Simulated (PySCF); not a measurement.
# At⁺ (astatine, charge +1): UHF calculation

Configuration: [Xe] 4f14 5d10 6s2 6p4, high-spin 3P determinant. All numbers are calculated (PySCF 2.14, a scalar-relativistic core potential, in cc-pVTZ-PP with ECP60MDF (5s4p3d1f, 39 functions)).

- Total energy: -261.028009 hartree
- One-electron energy: -446.3915 hartree
- Hartree (Coulomb) energy: 203.4776 hartree
- Exchange energy: -18.1140 hartree
- ⟨S²⟩: 2.0086
- ⟨L²⟩: 2.033
- Sum of ⟨r⟩: 32.38 bohr
- Sum of ⟨r²⟩: 58.39 bohr²
- Traceless quadrupole moment −½Σ⟨3z² − r²⟩ along its main axis: -2.76 e·bohr²
- Time after the integrals: 0.25 s of wall time on 1 thread of Neoverse-N1 (shared host)

```json
{"shell": "5s α", "electrons": "1", "mean orbital energy (eV)": "-221.80", "spread (eV)": "0", "rms radius, mean of both spins (bohr)": "0.851"}
{"shell": "5s β", "electrons": "1", "mean orbital energy (eV)": "-221.35", "spread (eV)": "0", "rms radius, mean of both spins (bohr)": "0.851"}
{"shell": "5p α", "electrons": "3", "mean orbital energy (eV)": "-148.01", "spread (eV)": "0.669", "rms radius, mean of both spins (bohr)": "0.960"}
{"shell": "5p β", "electrons": "3", "mean orbital energy (eV)": "-147.65", "spread (eV)": "0.176", "rms radius, mean of both spins (bohr)": "0.960"}
{"shell": "5d α", "electrons": "5", "mean orbital energy (eV)": "-58.812", "spread (eV)": "0.777", "rms radius, mean of both spins (bohr)": "1.20"}
{"shell": "5d β", "electrons": "5", "mean orbital energy (eV)": "-58.400", "spread (eV)": "0.407", "rms radius, mean of both spins (bohr)": "1.20"}
{"shell": "6s α", "electrons": "1", "mean orbital energy (eV)": "-35.965", "spread (eV)": "0", "rms radius, mean of both spins (bohr)": "2.09"}
{"shell": "6s β", "electrons": "1", "mean orbital energy (eV)": "-31.347", "spread (eV)": "0", "rms radius, mean of both spins (bohr)": "2.09"}
{"shell": "6p α", "electrons": "3", "mean orbital energy (eV)": "-19.369", "spread (eV)": "1.538", "rms radius, mean of both spins (bohr)": "2.66"}
{"shell": "6p β", "electrons": "1", "mean orbital energy (eV)": "-17.324", "spread (eV)": "0", "rms radius, mean of both spins (bohr)": "2.66"}
```

Energies and moments cover only the electrons outside the core potential. Spin-orbit coupling is strong in this species (close to jj coupling), so the high-spin LS determinant is a model state, not a physical level.
